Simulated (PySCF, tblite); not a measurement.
A database entry of computed molecular properties. Lists by class give the value and the number of equivalent atoms.

```json
{
 "formula": "C6H11FSSi",
 "smiles": "C=C(C)/C=C(\\[SiH2]F)SC",
 "inchi": "InChI=1S/C6H11FSSi/c1-5(2)4-6(8-3)9-7/h4H,1,9H2,2-3H3/b6-4-",
 "charge": 0,
 "multiplicity": 1,
 "geometry_level": "GFN2-xTB",
 "atoms_angstrom": [
  ["C", -1.902, -1.597, -1.252],
  ["C", -1.388, -0.53, -0.63],
  ["C", -2.29, 0.518, -0.06],
  ["C", 0.054, -0.422, -0.521],
  ["C", 0.815, 0.53, 0.041],
  ["Si", 0.39, 2.153, 0.915],
  ["F", -0.53, 1.851, 2.205],
  ["S", 2.587, 0.409, 0.021],
  ["C", 2.995, -1.197, -0.726],
  ["H", -2.965, -1.728, -1.361],
  ["H", -1.284, -2.373, -1.671],
  ["H", -2.158, 0.592, 1.016],
  ["H", -3.329, 0.267, -0.262],
  ["H", -2.078, 1.49, -0.5],
  ["H", 0.555, -1.269, -0.977],
  ["H", 1.598, 2.733, 1.475],
  ["H", -0.374, 3.074, 0.085],
  ["H", 2.543, -2.001, -0.153],
  ["H", 2.68, -1.225, -1.765],
  ["H", 4.077, -1.264, -0.668]
 ],
 "electronic_structure_code": "PySCF",
 "results": {
  "GFN2-xTB geometry": {
   "point_group": "C1",
   "rotational_constants_GHz": [1.202, 0.944, 0.559]
  },
  "PBE0/pcSseg-1 ground state and GIAO shieldings, non-relativistic": {
   "dipole_D": 2.32,
   "homo_eV": -6.03,
   "lumo_eV": -1.31,
   "shift_vs_computed_TMS_C_by_class_ppm": [
    [150.7, 1],
    [143.1, 1],
    [138.1, 1],
    [125.7, 1],
    [22.4, 1],
    [20.0, 1]
   ],
   "shift_vs_computed_TMS_H_by_class_ppm": [
    [6.34, 1],
    [5.34, 2],
    [5.31, 1],
    [5.23, 1],
    [2.26, 3],
    [2.23, 3]
   ],
   "shielding_other_nuclei_by_class_ppm": [
    ["F", 378.8, 1],
    ["Si", 356.3, 1],
    ["S", 453.8, 1]
   ],
   "charges_hirshfeld_e_by_atom": [-0.11, 0.01, -0.12, -0.06, -0.12, 0.41, -0.19, 0.02, -0.11, 0.04, 0.04, 0.04, 0.05, 0.04, 0.04, -0.07, -0.07, 0.05, 0.05, 0.06]
  },
  "GFN2-xTB harmonic vibrations, gas phase": {
   "strongest_ir_bands_cm-1_km_per_mol_modes": [
    [530.4, 128.8, 1],
    [726.1, 144.8, 1],
    [790.8, 210.6, 1],
    [803.8, 191.2, 1],
    [2311.0, 309.6, 1],
    [2363.5, 166.2, 1]
   ],
   "zpe_kcal_per_mol": 93.6
  }
 }
}
```

The zero-point energy, half the sum of the 54 harmonic wavenumbers, equals 32730 cm⁻¹ or 392 kJ/mol. The dipole equals about 7.8 × 10⁻³⁰ C·m (1 D = 3.33564 × 10⁻³⁰ C·m).

 NMR classes are plain means over equivalent atoms (diastereotopic ones count apart unless rotation or inversion swaps them), as if these changed places fast; in this geometry the members of some classes differ.

The values belong to the conformer `[CH2:1]=[C:2]([CH3:3])/[CH:4]=[C:5](\[SiH2:6][F:7])[S:8][CH3:9]`: C1–C2–C4–C5 180°, C4–C5–Si6–F7 60°, C4–C5–S8–C9 -4°.

Wall times with 20 atoms in the input: PBE0/pcSseg-1 NMR shielding in PySCF, 89 s, on one thread of Arm Neoverse N1. Time covers all that its run computed. The hosts were shared with other jobs, which can slow a run.
